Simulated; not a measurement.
The numbers below are computed, except where a source is named.
The uranium ion U32+, configuration [Kr] 4d10 4f14. Level of theory: non-relativistic Kohn-Sham, LDA (Slater exchange, Perdew-Wang correlation), spin-unpolarised, spherical densities, point nucleus; relativity is left out, which matters for an element this heavy (a radial shooting solver on a logarithmic mesh with Libxc functionals).

Normalised radial functions P(r) = r R(r), r in bohr:

```
   r/bohr * 3s (the largest magnitude, 2.61, reaches the edge; | marks zero)
 0.000547                             | *
0.0007903                             | *
 0.001133                             |  *
 0.001637                             |   *
 0.002346                             |    *
 0.003389                             |      *
 0.004858                             |        *
 0.007019                             |         *
  0.01006                             |         *
  0.01454                             |      *
  0.02083                             *
   0.0301                    *        |
  0.04315             *               |
  0.06234                *            |
  0.08936                             |    *
   0.1291                             |                        *
   0.1851                             |                          *
   0.2674                             |            *
   0.3832                             |  *
   0.5537                             *
   0.7936                             *
    1.147                             *
```

3s: eigenvalue -5291.1 eV, 2 radial nodes at r = 0.0211, 0.0825 bohr, <r> = 0.171 bohr, 90 % of the charge inside 0.249 bohr.

The calculation behind this took 0.1 s (wall time) on one thread (processor not recorded).
